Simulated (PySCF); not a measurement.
C₆ coefficients of unlike pairs at UHF

Calculated with PySCF 2.14 from the dipole response of each species, C₆(A,B) = (3/π) ∫ α_A(iu) α_B(iu) du, in atomic units, from isotropic polarisabilities. For ions this is the dispersion term alone; charge-induced terms of lower order in 1/R come first.

```json
{"species": "Sb²⁺", "configuration": "[Kr] 4d10 5s2 5p1 (2P)", "basis": "aug-cc-pwCVTZ-DK3 with one added diffuse shell each of s, p, d, f type (11s10p8d5f1g)", "relativity": "spin-free X2C", "α (bohr³)": "16.94", "C₆ (like pair)": "108.7"}
{"species": "Rn", "configuration": "[Rn] (1S)", "basis": "aug-cc-pVTZ-PP with ECP60MDF (6s5p4d2f)", "relativity": "core potential", "α (bohr³)": "32.67", "C₆ (like pair)": "392.8"}
{"species": "Ga", "configuration": "[Ar] 3d10 4s2 4p1 (2P)", "basis": "aug-cc-pVQZ-DK (8s7p5d3f2g)", "relativity": "spin-free X2C", "α (bohr³)": "57.44", "C₆ (like pair)": "501.8"}
{"species": "Br", "configuration": "[Ar] 3d10 4s2 4p5 (2P)", "basis": "aug-cc-pV5Z-PP with ECP10MDF (8s7p6d4f3g2h)", "relativity": "core potential", "α (bohr³)": "20.32", "C₆ (like pair)": "162.0"}
```

Problem. Estimate C₆ for Br with Sb²⁺.

Solution. The integral gives 132.3. The combination rule 2 C_A C_B / (C_A α_B/α_A + C_B α_A/α_B) gives 132.7 and the geometric mean 132.7.

No spin-orbit coupling is included.

The other pairs:

```
    pair     C₆
  Br, Rn  252.2
  Ga, Rn  412.6
Ga, Sb²⁺  214.9
Rn, Sb²⁺  206.1
  Br, Ga  262.4
```
